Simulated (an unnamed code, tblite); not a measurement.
Removing and adding an electron: trans-[CoCl2(en)2]+ (C4H16Cl2CoN4⁺). Charge 1, multiplicity 1. Geometry: r2SCAN-D4/def2-SVP. The unnamed code, gas phase; energy differences of separate SCF runs; the oxidised species was run as a doublet alone; the reduced species was run as a doublet alone.

```xyz
27

Co    0.000    0.000    0.000
Cl    0.200    2.011   -0.971
Cl   -0.200   -2.011    0.971
N    -1.031   -0.643   -1.540
C    -2.463   -0.708   -1.154
C    -2.745    0.517   -0.311
N    -1.723    0.542    0.765
H    -0.894    0.036   -2.298
H    -0.718   -1.563   -1.862
H    -3.120   -0.755   -2.037
H    -2.599   -1.627   -0.564
H    -2.616    1.436   -0.904
H    -3.768    0.503    0.099
H    -1.956   -0.140    1.497
H    -1.687    1.475    1.185
N     1.031    0.640    1.541
C     2.400    0.072    1.461
C     2.808    0.118    0.004
N     1.724   -0.539   -0.766
H     1.063    1.664    1.478
H     0.601    0.379    2.433
H     3.108    0.624    2.100
H     2.342   -0.968    1.816
H     2.873    1.159   -0.349
H     3.781   -0.372   -0.162
H     1.787   -1.560   -0.676
H     1.804   -0.291   -1.757
```

The xTB rows come from tblite. Single mean-field runs in def2-TZVP are fitted with def2-universal-jkfit. HOMO above LUMO, or a gap near zero within one spin, warns that the state may not be the lowest or that an electron is smeared out.

| level | −HOMO (eV) | vertical IE (eV) | −LUMO (eV) | vertical EA (eV) | HOMO–LUMO gap (eV) | IE − EA (eV) | remarks |
| --- | --- | --- | --- | --- | --- | --- | --- |
| GFN2-xTB | 13.57 | 16.02 | 11.76 | 9.34 | 1.80 | 6.68 | – |
| PBE-D4/def2-TZVP | 8.98 | 11.73 | 6.94 | 4.42 | 2.04 | 7.31 | gap within one spin near zero (+2 doublet), restricted SCF unstable in HF (+1 singlet) |
| r2SCANh-D4/def2-TZVP | 10.40 | 12.29 | 6.46 | 4.80 | 3.94 | 7.49 | restricted SCF unstable in HF (+1 singlet) |
| PBE0-D4/def2-TZVP | 11.14 | 12.48 | 5.90 | 4.99 | 5.25 | 7.49 | restricted SCF unstable in HF (+1 singlet) |

Estimate the rows for GFN1-xTB, r2SCAN-D4/def2-TZVP, B97M-V/def2-TZVP.


```csv
level,−HOMO (eV),vertical IE (eV),−LUMO (eV),vertical EA (eV),HOMO–LUMO gap (eV),IE − EA (eV),remarks
GFN1-xTB,15.45,17.75,13.34,10.92,2.11,6.83,–
r2SCAN-D4/def2-TZVP,9.56,12.01,6.87,4.57,2.69,7.45,restricted SCF unstable in HF (+1 singlet)
B97M-V/def2-TZVP,9.96,12.34,6.79,4.52,3.18,7.82,restricted SCF unstable in HF (+1 singlet)
```

Relaxing the oxidised species (r2SCAN-D4/def2-SVP) changes its energy by -0.12 eV at PBE-D4/def2-TZVP, so the adiabatic ionisation energy to this nearest minimum is 11.61 eV. At PBE0-D4/def2-TZVP it is 12.39 eV.  Relaxing the reduced species (r2SCAN-D4/def2-SVP) changes its energy by -0.48 eV at PBE-D4/def2-TZVP, so the adiabatic electron affinity to this nearest minimum is 4.90 eV. At PBE0-D4/def2-TZVP it is 5.54 eV.  Run but left out: HF/def2-TZVP (singlet: restricted singlet, unstable towards broken spin symmetry).   Raw xTB energy differences between charge states are shifted by several eV; the methods need an empirical correction for them.

Wall time of the runs with 27 atoms in the input: PBE-D4/def2-TZVP single point in the unnamed code (5 runs), 3.1 to 8.5 s each on one NVIDIA H100 GPU, with 2 threads; PBE0-D4/def2-TZVP single point in the unnamed code (3 runs), 2.3 to 28 s each on one NVIDIA H100 GPU, with 2 threads; B97M-V/def2-TZVP single point in the unnamed code (3 runs), 4.6 to 18 s each on one NVIDIA H100 GPU, with 2 threads; r2SCANh-D4/def2-TZVP single point in the unnamed code (3 runs), 6 to 27 s each on one NVIDIA H100 GPU, with 2 threads; r2SCAN-D4/def2-TZVP single point in the unnamed code (3 runs), 3.1 to 15 s each on one NVIDIA H100 GPU, with 2 threads. They ran on 2 threads of AMD EPYC 7R13, plus one NVIDIA H100 GPU. Each time covers all that its run computed. The hosts and some GPUs were shared, so the times are rough. The unnamed code was a development build.
